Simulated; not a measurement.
Reactions of CH3Cl2OSc (`C[O][Sc]([Cl])[Cl]`).

Calculated with an electronic-structure code (gas phase, PBE0-D4/def2-TZVP geometries, no zero-point term in ΔE). CCSD(T)/CBS is the MP2 limit (def2-TZVPP, def2-QZVPP) plus CCSD(T) − MP2 in def2-TZVPP, frozen cores. This one scheme is used for every species. Functionals use def2-TZVPP. For Sc outer-core shells are correlated without core-valence functions, which leaves a few kJ/mol of doubt a bond. Scalar relativity is left out up to krypton. One conformer a species, not always the lowest.

```
                                                                               reaction  RPA@PBE/def2-TZVPP (kcal/mol)  CCSD(T)/CBS(def2) (kcal/mol)
`C[O][Sc]([Cl])[Cl]` + `[OH][Zn][O][SiH3]` → `C[O][Zn][O][SiH3]` + `[OH][Sc]([Cl])[Cl]`                            5.2                           5.6
           `C[O][Sc]([Cl])[Cl]` + `OB(O)[SiH3]` → `C[O][Sc]([OH])[Cl]` + `OB([SiH3])Cl`                           16.2                          16.0
                                `C[O][Sc]([Cl])[Cl]` + H₂O → `C[O][Sc]([OH])[Cl]` + HCl                            9.8                          11.1
`C[O][Sc]([Cl])[Cl]` + `[OH][Al]([F])[Cl]` → `[OH][Sc]([Cl])[Cl]` + `C[O][Al]([F])[Cl]`                            3.6                           3.9
     `C[O][Sc]([Cl])[Cl]` + `[CH3][AlH][SH]` → `C[CH2][AlH][SH]` + `[OH][Sc]([Cl])[Cl]`                           -5.5                          -6.8
```

Largest T1 diagnostic: 0.016, for `[OH][Zn][O][SiH3]`.

Wall-clock times of runs on species here (2 to 11 atoms): CCSD(T)/def2-QZVPP single point (4 runs), 0.95 to 23 s each on 2 threads, plus one NVIDIA H100 GPU for 2 of the runs; PBE0-D4/def2-TZVP vibrational analysis (13 runs), 0.8 s to 6.4 min each on 2 to 4 threads, plus one NVIDIA H100 GPU for one of the runs. They ran on various AMD EPYC, Arm Neoverse and Intel Xeon processors (where recorded). Some hosts and some GPUs were shared, so the times are rough. The program was a development build.
